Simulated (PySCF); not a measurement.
Ga(F)(Me)2(OH2) (C2H8FGaO), SMILES O.[CH3][Ga]([F])[CH3] (of its parts, which are bonded in the computed structure), neutral, multiplicity 1. Atoms are numbered in the order given.

```xyz
13

Ga     0.1074     0.2220     0.0727
F      0.9849    -0.7990    -1.1651
C      0.7358    -0.1661     1.8921
H      1.1245    -1.1936     1.9631
H     -0.0654    -0.0371     2.6367
H      1.5541     0.5167     2.1691
C     -0.7370     1.7888    -0.7361
H     -1.4400     2.2795    -0.0466
H     -1.2828     1.4934    -1.6443
H      0.0284     2.5260    -1.0242
O     -1.2794    -1.4057    -0.2843
H     -1.2833    -2.0559     0.4293
H     -0.5869    -1.7101    -0.9121
```
Charge 0, spin multiplicity 1.

Coordinates come from a PBE0-D3(BJ)/def2-SVP optimisation.

Method: PBE/def2-TZVP (PySCF).

Atomic charges (e):

```tsv
atom	meta-Löwdin	IAO	Löwdin
Ga1	0.78	0.96	0.07
F2	-0.54	-0.56	-0.18
C3	[?]	-0.76	-0.51
H4	[?]	0.15	0.13
H5	[?]	0.15	0.13
H6	[?]	0.16	0.14
C7	[?]	-0.75	-0.50
H8	[?]	0.16	0.13
H9	[?]	0.16	0.14
H10	[?]	0.16	0.14
O11	-0.56	-0.60	-0.06
H12	[?]	0.38	0.18
H13	[?]	0.38	0.19
```

Some entries are withheld; supply them. (An estimate is asked for; the answer gives what the named calculation found.)


- C3, meta-Löwdin: -0.59
- H4, meta-Löwdin: 0.12
- H5, meta-Löwdin: 0.13
- H6, meta-Löwdin: 0.13
- C7, meta-Löwdin: -0.58
- H8, meta-Löwdin: 0.13
- H9, meta-Löwdin: 0.13
- H10, meta-Löwdin: 0.13
- H12, meta-Löwdin: 0.36
- H13, meta-Löwdin: 0.37
